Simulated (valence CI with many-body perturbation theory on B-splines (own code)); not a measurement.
Results of a calculation; reference values are marked as such.
**From CI to CI+MBPT in Th⁷⁵⁺**

Method: valence CI with perturbative core correlation (CI+MBPT): five valence electrons over a frozen Dirac-Fock core [Ne], radial functions for each j: 9 s, 9 p, 8 d, 6 f, 3 g, 1 h, with the one-electron correlation potential Σ1 (screened to all orders), the two-electron term Σ2, the three-electron term Σ3, Breit, model QED; selected single and double excitations, second order for the rest (own B-spline code, finite nucleus).

No measured spectrum was set against this ion. As an estimate, large intervals hold to a few tenths of a per cent, small ones and those within an open d or f shell to about a per cent. Among the levels kept, up to 620 cm⁻¹ of a level comes from second order outside the variational space, and about a tenth of that is noise between levels of different J, which matters for small intervals.

Each rung adds one term. CI alone is the Dirac-Coulomb CI over the frozen core; QED comes last and gives the full result, which names the levels. Energies are above (3s^2 3p1/2^2 3p3/2) J=3/2 on the same rung, in eV.

Levels are named by their leading jj configuration (3d3/2^4 stands for four electrons in 3d with j = 3/2), which in mixed levels can hold well under half, so a name can repeat and another be missing. Letters in brackets count levels of one name in rising energy.

```tsv
Level	CI alone	+ Σ1	+ Σ2	+ Σ3	+ Breit	Full
(3s^2 3p1/2^2 3d3/2) J=3/2	299.9	299.6	299.3	299.0	298.3	296.0
(3s^2 3p1/2^2 3d5/2) J=5/2	523.3	523.2	522.7	522.4	516.8	515.0
(3s^2 3p1/2 3p3/2^2) J=3/2	918.5	918.8	919.1	919.1	908.7	909.2
(3s^2 3p1/2 3p3/2^2) J=5/2	934.0	934.3	934.6	934.6	922.9	923.5
(3s^2 3p1/2 3p3/2^2) J=1/2	952.6	952.9	953.2	953.1	943.1	943.6
(3s 3p1/2^2 3p3/2^2) J=5/2	1162.8	1162.8	1162.9	1163.0	1159.4	1151.3
(3s 3p1/2^2 3p3/2^2) J=3/2	1195.5	1195.5	1195.4	1195.5	1188.9	1183.8
(3s 3p1/2^2 3p3/2^2) J=1/2	1201.2	1201.2	1201.2	1201.3	1197.6	1190.7
(3s^2 3p1/2 3p3/2 3d3/2) J=5/2 [a]	1215.0	1215.1	1215.0	1214.9	1202.4	1200.7
(3s^2 3p1/2 3p3/2 3d3/2) J=1/2 [a]	1218.7	1218.7	1218.7	1218.6	1207.9	1205.8
(3s^2 3p1/2 3p3/2 3d3/2) J=3/2 [a]	1221.1	1221.1	1221.0	1220.8	1210.4	1207.5
(3s^2 3p1/2 3p3/2 3d3/2) J=7/2	1231.5	1231.5	1231.5	1231.3	1217.5	1215.8
(3s^2 3p1/2 3p3/2 3d3/2) J=5/2 [b]	1270.8	1270.8	1270.3	1269.9	1258.2	1256.3
(3s^2 3p1/2 3p3/2 3d3/2) J=1/2 [b]	1286.2	1286.2	1285.5	1285.1	1275.7	1272.8
(3s^2 3p1/2 3p3/2 3d3/2) J=3/2 [b]	1290.6	1290.6	1289.6	1289.3	1280.6	1276.6
(3s^2 3p1/2 3p3/2 3d5/2) J=7/2 [a]	1419.1	1419.3	1419.4	1419.2	1403.1	1401.9
(3s^2 3p1/2 3p3/2 3d5/2) J=9/2	1437.1	1437.4	1437.5	1437.2	1418.9	1417.7
(3s^2 3p1/2 3p3/2 3d5/2) J=3/2 [a]	1436.7	1437.0	1436.8	1436.6	1420.9	1419.6
(3s^2 3p1/2 3p3/2 3d5/2) J=5/2 [a]	1442.2	1442.5	1442.4	1442.1	1425.2	1424.0
(3s 3p1/2^2 3p3/2 3d3/2) J=5/2 [a]	1458.0	1457.7	1457.5	1457.4	1453.6	1442.9
(3s 3p1/2^2 3p3/2 3d3/2) J=3/2 [a]	1459.7	1459.4	1459.1	1459.1	1455.9	1445.3
(3s^2 3p1/2 3p3/2 3d5/2) J=5/2 [b]	1463.2	1463.5	1462.9	1462.5	1446.7	1445.4
(3s 3p1/2^2 3p3/2 3d3/2) J=1/2 [a]	1462.6	1462.3	1462.1	1462.0	1459.7	1449.0
(3s^2 3p1/2 3p3/2 3d5/2) J=7/2 [b]	1469.0	1469.3	1468.9	1468.5	1450.8	1449.6
(3s 3p1/2^2 3p3/2 3d3/2) J=7/2	1473.8	1473.5	1473.3	1473.1	1468.2	1457.5
(3s^2 3p1/2 3p3/2 3d5/2) J=3/2 [b]	1478.3	1478.6	1478.3	1477.9	1462.2	1461.0
(3s^2 3p1/2 3p3/2 3d5/2) J=1/2	1481.6	1481.9	1481.5	1481.0	1466.3	1464.9
(3s 3p1/2^2 3p3/2 3d3/2) J=3/2 [b]	1493.9	1493.6	1493.1	1493.0	1488.3	1478.8
(3s 3p1/2^2 3p3/2 3d3/2) J=5/2 [b]	1503.9	1503.6	1503.1	1502.9	1494.9	1487.4
(3s 3p1/2^2 3p3/2 3d3/2) J=1/2 [b]	1511.1	1510.8	1510.3	1510.1	1506.3	1496.7
(3s^2 3p1/2 3d3/2^2) J=5/2	1538.3	1538.0	1537.2	1536.9	1527.9	1520.7
```

How does the ionisation energy move along the ladder, and which term matters most?

CI alone 9706.4, + Σ1 9707.4, + Σ2 9707.6, + Σ3 9707.1, + Breit 9697.3, + QED 9695.5 eV. The largest step is Breit, -9.8 eV. NIST lists 9690 ± 100 eV (theoretical).

Run time: the calculation behind this took 3 min of wall time on one thread of Arm Neoverse V1. The host was shared with other jobs.
